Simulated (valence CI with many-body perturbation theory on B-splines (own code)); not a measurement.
**Yb³⁹⁺: what the settings do**

Computed by configuration interaction combined with many-body perturbation theory (CI+MBPT): three valence electrons over a frozen Dirac-Fock core [Ar] 3d10, radial functions for each j: 6 s, 6 p, 5 d, 3 f, 1 g, with the one-electron correlation potential Σ1 (screened to all orders), the two-electron term Σ2, the three-electron term Σ3, Breit, model QED; selected single and double excitations, second order for the rest, scaled by the run's own slope (own B-spline code, finite nucleus).

The last digits are not significant, and no measured levels were compared; by estimate large intervals hold to a few tenths of a per cent, small ones and those within an open d or f shell to about a per cent.

The reference run has the lowest level (4s^2 4p1/2) J=1/2 and an ionisation energy of 1846.94 eV. Its largest variational space holds 2824 state functions.

Levels are named by their leading jj configuration (3d3/2^4 stands for four electrons in 3d with j = 3/2), which in mixed levels can hold well under half, so a name can repeat and another be missing. Letters in brackets count levels of one name in rising energy.

Changed runs:
A. Davidson tolerance 2e-05 → 0.001; hole-hole ladder in Σ2 on → off
B. size limit of the variational space 10000 → 3000; second order for the rest on → off
C. core polarisation of operators on → off
D. scale of Σ1 1 → 2 (bad on purpose)

Excitation energies of the reference run in cm⁻¹, and shifts in cm⁻¹:

| Level | Reference | A | B | C | D |
| --- | --- | --- | --- | --- | --- |
| (4s^2 4p3/2) J=3/2 | 587806 | -13 | 0 | 0 | +1808 |
| (4s 4p1/2^2) J=1/2 | 699124 | -10 | 0 | 0 | -766 |
| (4s 4p1/2 4p3/2) J=3/2 [a] | 1192450 | -95 | +0.1 | 0 | +975 |
| (4s 4p1/2 4p3/2) J=5/2 | 1253730 | -47 | +0.4 | 0 | +999 |
| (4s 4p1/2 4p3/2) J=3/2 [b] | 1341960 | +7.6 | +0.4 | 0 | +999 |
| (4s 4p1/2 4p3/2) J=1/2 | 1363640 | +29 | +0.4 | 0 | +1002 |
| (4s^2 4d3/2) J=3/2 | 1765040 | +8.4 | +0.7 | 0 | +247 |
| (4s 4p3/2^2) J=5/2 | 1784660 | -78 | +0.2 | 0 | +2269 |
| (4s^2 4d5/2) J=5/2 | 1928180 | +17 | +0.8 | 0 | +1296 |
| (4s 4p3/2^2) J=1/2 | 1951750 | +68 | +0.3 | 0 | +2806 |
| (4s 4p3/2^2) J=3/2 | 1982580 | +43 | +1.0 | 0 | +2700 |
| (4p1/2^2 4p3/2) J=3/2 | 2047370 | +22 | +0.2 | 0 | +180 |
| Ionisation energy (eV) | 1846.94 | -0.017 | 0 | 0 | +1.83 |

No effect on these energies: C.

Timing: 5 timed runs behind this took 22 to 25 s of wall time each (median 24 s), on one thread of Arm Neoverse V1. The hosts were shared, so the times are rough.
